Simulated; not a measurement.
Sg14+, configuration [Rn] 5f6 (the NIST ground configuration). All-electron calculation, Dirac Kohn-Sham, BLYP, spin-unpolarised, spherical densities, point nucleus; open shells fill j = l - 1/2 first. Program: a radial shooting solver on a logarithmic mesh with Libxc functionals.

Normalised radial functions P(r) = r R(r) (large component), r in bohr:

r,5d3/2,6p1/2,5f7/2
0.001298,0.0003,0.0437,0.0000
0.001731,0.0006,0.0548,0.0000
0.00229,0.0011,0.0688,0.0000
0.003055,0.0021,0.0874,0.0000
0.004074,0.0040,0.1115,0.0000
0.005434,0.0076,0.1418,0.0000
0.007247,0.0145,0.1783,0.0001
0.009666,0.0277,0.2185,0.0003
0.01289,0.0522,0.2553,0.0009
0.0172,0.0964,0.2742,0.0026
0.02293,0.1710,0.2516,0.0071
0.03059,0.2859,0.1604,0.0182
0.0408,0.4375,-0.0119,0.0445
0.05398,0.5829,-0.2218,0.0987
0.072,0.6351,-0.3671,0.2045
0.09603,0.4500,-0.2803,0.3756
0.1281,-0.0413,0.0854,0.5888
0.1708,-0.6466,0.4657,0.7420
0.2278,-0.8731,0.3922,0.6586
0.3039,-0.3202,-0.2290,0.2057
0.4053,0.7434,-0.7206,-0.5184
0.5406,1.4594,-0.3227,-1.1418
0.721,1.3092,0.6804,-1.2892
0.954,0.6993,1.2247,-0.9673
1.272,0.2125,0.9354,-0.4794
1.697,0.0332,0.3654,-0.1452
2.263,0.0022,0.0688,-0.0234
3.019,0.0000,0.0051,-0.0016
4.026,0.0000,0.0001,0.0000

5d3/2: eigenvalue -482.83 eV, 2 radial nodes at r = 0.126, 0.333 bohr, <r> = 0.626 bohr, 90 % of the charge inside 0.898 bohr. 6p1/2: eigenvalue -300.43 eV, 4 radial nodes at r = 0.0401, 0.121, 0.277, 0.596 bohr, <r> = 1.02 bohr, 90 % of the charge inside 1.43 bohr. 5f7/2 (empty): eigenvalue -293.03 eV, 1 radial node at r = 0.332 bohr, <r> = 0.749 bohr, 90 % of the charge inside 1.11 bohr.

The run behind this took 0.23 s (wall time) on one thread (processor not recorded).
